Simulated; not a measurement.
The numbers below are computed, except where a source is named.
Ru3+, 41 electrons, occupied as [Ar] 3d10 4s1.75 4p6 4d5 5s0.25 (fractional occupations, a model configuration). Level of theory: Dirac Kohn-Sham, LDA (Slater exchange, Perdew-Wang correlation), spin-unpolarised, spherical densities, finite nucleus; open shells fill j = l - 1/2 first; Fermi nuclear charge, rms radius 4.4809 fm (a radial shooting solver on a logarithmic mesh with Libxc functionals).

Normalised radial functions P(r) = r R(r) (large component), r in bohr:

```
   r/bohr * 3d5/2, o 4p1/2 (the largest magnitude, 1.61, reaches the edge; | marks zero, & curves that meet)
 0.001323                             &
  0.00175                             &
 0.002315                             &
 0.003064                             &
 0.004054                             &
 0.005363                             &
 0.007097                             &
  0.00939                             *o
  0.01242                             *o
  0.01644                             * o
  0.02175                             * o
  0.02878                             |* o
  0.03808                             |*  o
  0.05038                             | *   o
  0.06666                             |   * o
   0.0882                             |     o*
   0.1167                             |   o       *
   0.1544                            o|                 *
   0.2043                       o     |                      *
   0.2703                   o         |                          *
   0.3577                     o       |                         *
    0.477                             o                    *
   0.6312                             |         o  *
   0.8351                             |     *          o
    1.105                             | *              o
    1.462                             *           o
    1.935                             *     o
     2.56                             * o
    3.387                             &
    4.481                             &
    5.929                             &
    7.845                             &
```

3d5/2: eigenvalue -309.28 eV, 0 radial nodes, <r> = 0.386 bohr, 90 % of the charge inside 0.614 bohr. 4p1/2: eigenvalue -84.780 eV, 2 radial nodes at r = 0.148, 0.479 bohr, <r> = 1.08 bohr, 90 % of the charge inside 1.60 bohr.

Run time: the run behind this took 0.16 s (wall time) on one thread (processor not recorded).
